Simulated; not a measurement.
`[CH3][Sn]([NH2])([F])[F]` + H₂O → `[CH3][Sn]([NH2])([OH])[F]` + H–F at 700 K and 1 bar (formal hydrolysis of the Sn–F bond).

Computed with an electronic-structure code on PBE0-D4/def2-TZVP structures; ΔE is electronic, products minus reactants. CBS: MP2 limit from def2 TZ/QZ plus the TZ coupled-cluster correction, frozen cores. This one scheme is used for every species. def2 core potentials past Kr. For Sn outer-core shells are correlated without core-valence functions, which leaves a few kJ/mol of doubt a bond. Each species was taken in one conformer, which may not be the lowest.

```tsv
species	CCSD(T)/CBS energy (Eh)	H − E (kJ/mol)	S (J/(mol·K))
`[CH3][Sn]([NH2])([F])[F]`	-509.47039	256.0	522.0
H₂O	-76.37941	80.5	218.4
`[CH3][Sn]([NH2])([OH])[F]`	-485.44180	292.3	533.6
H–F	-100.39570	45.2	198.5
```

H − E and S are ideal-gas, rigid-rotor, harmonic terms from PBE0-D4/def2-TZVP, for one conformer and one mirror image of each species. 1 Eh = 2625.50 kJ/mol, R = 8.31446 J/(mol·K).

Q: By hand: ΔE, ΔH, ΔS and ΔG.

A: ΔE = (-485.44180) + (-100.39570) − (-509.47039) − (-76.37941) = 0.01230 Eh = 32.3 kJ/mol. Δ(H − E) = 292.3 + 45.2 − 256.0 − 80.5 = 1.0, so ΔH = 33.3 kJ/mol. ΔS = 533.6 + 198.5 − 522.0 − 218.4 = -8.3 J/(mol·K). ΔG = 33.3 − 700 × (-8.3)/1000 = 39.1 kJ/mol.

Q: By hand: the equilibrium constant, and the temperature at which ΔG would vanish if ΔH and ΔS stayed fixed.

A: log₁₀ K = −ΔG/(RT ln 10) = -2.9. ΔH and −TΔS have one sign here, so there is no such temperature.

The number of gas molecules stays the same, so ΔS is small and ΔH decides. A doubt of 5 kJ/mol in ΔE shifts log₁₀ K by 0.4 here. Other conformers and mirror images would add mixing entropy, several J/(mol·K) or more a flexible species. Modes under 60 cm⁻¹, often nearly free rotors, make the harmonic entropy too high. These are equilibria of isolated gas molecules and say nothing of rates. Largest T1 diagnostic: 0.013 (customary marks: 0.02 for closed shells, 0.045 for open ones).

ΔS is within the doubt of such terms, so its sign, and with it that verdict, could turn.

Wall-clock times of runs on species here (2 to 11 atoms): PBE0-D4/def2-TZVP vibrational analysis (4 runs), 0.8 s to 2.1 min each; PBE0-D4/def2-TZVP relaxation (4 runs), 0.76 to 75 s each. They ran on 2 to 4 threads of AMD EPYC 9R45 or Intel Xeon Platinum 8488C (where recorded). Some hosts were shared, so the times are rough. The program was a development build.
